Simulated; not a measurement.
Reactions of C2H8BNO, SMILES `COB(C)N`.

Isolated molecules relaxed with PBE0-D4/def2-TZVP; ΔE leaves out vibrations. CCSD(T)/CBS is the MP2 limit (def2-TZVPP, def2-QZVPP) plus CCSD(T) − MP2 in def2-TZVPP, frozen cores. This one scheme is used for every species. DFT in def2-TZVPP. B3LYP here is the variant with VWN-RPA as its local correlation; programs differ in this. Open shells (•) are unrestricted, without spin–orbit coupling. def2 core potentials past Kr. For Br, I, Se, Te outer-core shells are correlated without core-valence functions, which leaves a few kJ/mol of doubt a bond. Scalar relativity is left out up to krypton. One conformer a species, not always the lowest.

```tsv
reaction	CCSD(T)/CBS(def2) (kJ/mol)
`COB(C)N` → `COBCN`	?
`COB(C)N` + CH₃SH → `CSB(C)N` + CH₃OH	49
`COB(C)N` + `O[SiH2]S[SiH3]` → `CO[SiH2]S[SiH3]` + `CB(N)O`	-1
`COB(C)N` + H–F → `COB(N)F` + CH₄	-138
`COB(C)N` + `Br[SiH](Br)Br` → `COB(N)Br` + `C[SiH](Br)Br`	?
`COB(C)N` → `CO[B]N`• + `[CH3]`•	458
`COB(C)N` + `[F][Al]([Cl])[SeH]` → `C[Se][Al]([F])[Cl]` + `CB(N)O`	-47
`COB(C)N` + NH₃ → `COB(N)N` + CH₄	-78
`COB(C)N` + `F[SiH2][SiH2]Cl` → `CB(N)[SiH2]Cl` + `CO[SiH2]F`	?
`COB(C)N` + `[TeH]CI` → `CB(N)[TeH]` + `COCI`	85
```

(1) Fill in the missing values. (Best estimate.)

Largest T1 diagnostic: 0.014, for `CO[B]N`•.

## Answers

(1) Computed: `COB(C)N` → `COBCN`: +196.5 kJ/mol; `COB(C)N` + `Br[SiH](Br)Br` → `COB(N)Br` + `C[SiH](Br)Br`: -4.8 kJ/mol; `COB(C)N` + `F[SiH2][SiH2]Cl` → `CB(N)[SiH2]Cl` + `CO[SiH2]F`: +1.0 kJ/mol.

Wall times of runs on species here (2 to 13 atoms): PBE0-D4/def2-TZVPP single point (26 runs), 0.15 to 7 s each; PBE0-D4/def2-TZVP vibrational analysis (18 runs), 1.2 s to 4.1 min each. They ran on 2 to 4 threads of various AMD EPYC, Arm Neoverse and Intel Xeon processors (where recorded). Some hosts were shared, and the program was a development build.
